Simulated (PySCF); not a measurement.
A PySCF script (with the pyscf-properties extension) for the NMR shieldings of SMILES OB(O)c1ncccn1, C$_{4}$H$_{5}$BN$_{2}$O$_{2}$, on a GFN2-xTB geometry:

```python
import basis_set_exchange as bse
import numpy as np
from pyscf import gto, dft
from pyscf.prop import nmr

atoms = """
O     2.820326   -1.042360   -0.041675
B     2.095546    0.089186   -0.067283
O     2.712991    1.281275   -0.129051
C     0.490538    0.018577   -0.021294
N    -0.085806   -1.184083    0.045366
C    -1.405438   -1.235856    0.090871
C    -2.191670   -0.092687    0.072003
C    -1.506637    1.111439   -0.007340
N    -0.187303    1.168729   -0.052912
H     2.284423   -1.835601    0.010350
H     2.105728    2.023021   -0.142132
H    -1.840806   -2.226852    0.143133
H    -3.267590   -0.137890    0.114300
H    -2.024979    2.062628   -0.036502
"""
names = dict.fromkeys(["O", "B", "C", "N", "H"], "pcSseg-1")
basis = {el: gto.basis.parse(bse.get_basis(n, elements=[el], fmt="nwchem")) for el, n in names.items()}
mol = gto.M(atom=atoms, basis=basis, charge=0, verbose=0)
mf = dft.RKS(mol, xc="PBE0")
mf.grids.level = 2
mf.grids.alignment = dft.numint.BLKSIZE   # the property module wants whole blocks of grid points
mf.conv_tol = 1e-9
mf.kernel()

calc = nmr.RKS(mf)   # GIAO
C = mf.mo_coeff
Co = C[:, mf.mo_occ > 0]
resp = mf.gen_response(singlet=True, hermi=2)
def vind(x):   # induced exchange potential for any number of trial vectors
    d = np.einsum("pi,xij,qj->xpq", C, 2 * x.reshape(-1, C.shape[1], Co.shape[1]), Co, optimize=True)
    return np.einsum("xpq,pi,qj->xij", resp(d - d.transpose(0, 2, 1)), C, Co, optimize=True).ravel()
mo1, _ = nmr.rhf.solve_mo1(calc, with_cphf=vind)
sigma = calc.kernel(mo1)
for i, s in enumerate(sigma):   # ppm
    print("%2d %-2s %9.2f" % (i, mol.atom_pure_symbol(i), np.trace(s) / 3))
```

**Question.** What does it print?

**Answer.** 
```
 0 O     221.99
 1 B      76.71
 2 O     221.66
 3 C      10.80
 4 N     -72.09
 5 C      24.76
 6 C      60.67
 7 C      24.79
 8 N     -72.15
 9 H      25.43
10 H      25.40
11 H      22.64
12 H      24.40
13 H      22.64
```

These numbers come from an equivalent density-fitted implementation of the same equations, which agrees with the script to about 0.01 ppm for H and up to a few tenths of a ppm for heavy atoms, so last digits may differ.

Size and cost of the density-fitted run: 178 basis functions, 24 s wall time on 1 thread of an Arm Neoverse V2, shared host; peak memory 0.8 GiB.
